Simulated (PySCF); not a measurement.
Screening by computed properties: pick the candidate that meets the target.

All species are isolated and taken at one optimised geometry, non-relativistic unless stated. Electronic properties by PySCF.

Dipoles, sizes and rotational constants follow the conformer. The torsions of the flexible species, by atom-mapped SMILES:
- `[CH3:1][O:2][C:3](=[S:4])[CH2:5][C:6](=[O:7])[OH:8]`: C1–O2–C3–S4 2°, O2–C3–C5–C6 89°, C3–C5–C6–O7 -64°, H–O8–C6–C5 -178°
- `[OH:1][Si@@H:2]1[CH2:3][SiH2:4][C@@H:5]1[F:6]`: H–O1–Si2–C3 90°
- `[CH3:1][CH2:2][N:3]1[SiH2:4][NH:5][Si@@H:6]1[CH3:7]`: C1–C2–N3–Si4 -80°
- `[CH3:1][C@@H:2]1[CH2:3][C@H:4]([CH2:5][F:6])[NH2+:7]1`: C3–C4–C5–F6 -58°

Task: Wanted: lowest singlet excitation between 4 eV and 7 eV (TDDFT PBE0/def2-SVPD) and HOMO–LUMO gap below 6.7 eV (PBE0/def2-SVPD), at GFN2-xTB geometries. Which candidate meets both?
A. `COC(=S)CC(=O)O`
B. `O[Si@@H]1C[SiH2][C@@H]1F`
C. `C[C@@H]1C[C@H](CF)[NH2+]1`
D. `CCN1[SiH2]N[Si@@H]1C`

Result: D. Computed values:
```csv
species,lowest singlet excitation,HOMO–LUMO gap
COC(=S)CC(=O)O,3.34 eV,5.08 eV
CCN1[SiH2]N[Si@@H]1C,4.84 eV,6.17 eV
O[Si@@H]1C[SiH2][C@@H]1F,5.64 eV,7.16 eV
C[C@@H]1C[C@H](CF)[NH2+]1,8.54 eV,9.78 eV
```

Task: Wanted: static isotropic polarisability above 90 au (PBE0/def2-SVPD) and lowest triplet excitation (Tamm–Dancoff) below 7 eV (TDA PBE0/def2-SVPD), at GFN2-xTB geometries. Which candidate meets both?
A. `CCN1[SiH2]N[Si@@H]1C`
B. `C[C@@H]1C[C@H](CF)[NH2+]1`
C. `O[Si@@H]1C[SiH2][C@@H]1F`
D. `COC(=S)CC(=O)O`

Result: A. Computed values:
| species | static isotropic polarisability | lowest triplet excitation (Tamm–Dancoff) |
| --- | --- | --- |
| C[C@@H]1C[C@H](CF)[NH2+]1 | 60.9 au | 8.38 eV |
| O[Si@@H]1C[SiH2][C@@H]1F | 77.8 au | 5.19 eV |
| COC(=S)CC(=O)O | 81.0 au | 2.95 eV |
| CCN1[SiH2]N[Si@@H]1C | 98.9 au | 4.65 eV |

Timing: 4 timed runs behind this (TDDFT PBE0/def2-SVPD; inputs of 13 to 19 atoms) needed 20 to 40 s of wall time each, on one thread of various AMD EPYC, Arm Neoverse and Intel Xeon processors. The hosts were shared, so the times are rough.
